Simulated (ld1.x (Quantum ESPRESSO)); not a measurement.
**Building the TM potential for nobelium (LDA (PZ), scalar-relativistic).**

Input for ld1.x (Quantum ESPRESSO) 7.5:

```
&input
   title='No', zed=102., rel=1, dft='PZ', iswitch=3,
   config='[Rn] 5f14 6d0 7s2 7p0',
   nld=4, rlderiv=3.30, eminld=-7.0, emaxld=5.0, deld=0.02
 /
 &inputp
   pseudotype=2, tm=.true., lloc=-1, rcloc=2.25,
   nlcc=.false.,
   file_pseudopw='No.UPF', file_wfcaegen='ae.wfc', file_wfcncgen='nc.wfc', file_beta='beta', file_chi='chi'
 /
4
6S  1  0   2.00   0.00  2.15  2.15  0.0
6P  2  1   6.00   0.00  2.45  2.45  0.0
6D  3  2   0.00   0.00  3.05  3.05  0.0
5F  4  3  14.00   0.00  1.45  1.45  0.0
 &test
   configts(1)='5f14 6s2 6p6 6d0 7s2 7p0'
 /
```

Command:

```bash
ld1.x < No.in > No.out
```

Output (shortened: banner, matrices, multipoles, cross overlaps and the repeated all-electron block are left out):

```
[... start of the log left out ...]
      Local pseudo, rcloc= 2.226 Estimated cut-off energy=     5.08 Ry

      Wfc   6S  rcut= 2.171  Using Troullier-Martins method

      Wfc   6P  rcut= 2.460  Using Troullier-Martins method

      Wfc   6D  rcut= 3.080  Using Troullier-Martins method

      Wfc   5F  rcut= 1.455  Using Troullier-Martins method

       Warning: n=2, l=0 expected 1 nodes, found 2
       Setting wfc to zero for this iteration
       (This warning will only be printed once per wavefunction)

     ------------------- End of pseudopotential generation -------------------

     Computing logarithmic derivative in   3.29959

       Warning: n=4, l=3 expected 0 nodes, found 1
       Setting wfc to zero for this iteration
       (This warning will only be printed once per wavefunction)

       Warning: n=1, l=0 expected 0 nodes, found 2
       Setting wfc to zero for this iteration
       (This warning will only be printed once per wavefunction)

       Warning: n=2, l=1 expected 0 nodes, found 1
       Setting wfc to zero for this iteration
       (This warning will only be printed once per wavefunction)

 %%%%%%%%%%%%%%%%%%%%%%%%%%%%%%%%%%%%%%%%%%%%%%%%%%%%%%%%%%%%%%%%%%%%%%%%%%%%%%
     Error in routine run_pseudo (1):
     Errors in PS-KS equation
 %%%%%%%%%%%%%%%%%%%%%%%%%%%%%%%%%%%%%%%%%%%%%%%%%%%%%%%%%%%%%%%%%%%%%%%%%%%%%%

     stopping ...
```

The run stopped because the pseudo-atom solver did not find the valence states with the expected number of nodes, which is the usual sign of a ghost state.

The run took about 1.2 s on one core of a shared server CPU.
